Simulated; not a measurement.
Reactions of C9H10, SMILES `c1ccc(C2CC2)cc1`.

Calculated with an electronic-structure code (gas phase, PBE0-D4/def2-TZVP geometries, no zero-point term in ΔE). CCSD(T)/CBS adds triple-zeta CCSD(T) − MP2 to the extrapolated MP2 energy (def2 sets, frozen cores). This one scheme is used for every species, atoms too. For atomizations the MP2-based limit and the directly extrapolated one differ by several kJ/mol either way, and by 10 to 25 for some Ge, Se and Sn compounds, so smaller differences from it don't rank the levels. Open shells (•) are unrestricted, without spin–orbit coupling. Spin–orbit coupling would lower the free atoms: a little for C. One conformer a species, not always the lowest.

Task: Order these by ΔE at CCSD(T)/CBS, lowest first. (An estimate is asked.)
A. `c1ccc(C2CC2)cc1` + `C[SiH3]` → `C[SiH2]C1CC1` + `c1ccccc1`
B. `c1ccc(C2CC2)cc1` → 9 C• + 10 H•
C. `c1ccc(C2CC2)cc1` → `C=C(C)c1ccccc1`
D. `c1ccc(C2CC2)cc1` + H–F → `Fc1ccccc1` + `C1CC1`
E. `c1ccc(C2CC2)cc1` → `c1ccc2c(c1)CCC2`
F. `c1ccc(C2CC2)cc1` + NH₃ → `NC1CC1` + `c1ccccc1`
G. `c1ccc(C2CC2)cc1` + `CNC` → `CN(C)c1ccccc1` + `C1CC1`

Result: E (-1.04 eV), C (-0.39 eV), A (-0.24 eV), G (+0.17 eV), F (+0.48 eV), D (+0.61 eV), B (+90.92 eV).

Largest T1 diagnostic: 0.011, for `CN(C)c1ccccc1`.

Wall times of runs on species here: PBE0-D4/def2-TZVP vibrational analysis (7 runs), 1.2 s to 4.7 min each. They ran on 2 to 4 threads of various AMD EPYC, Arm Neoverse and Intel Xeon processors (where recorded). Some shared hosts; development build.
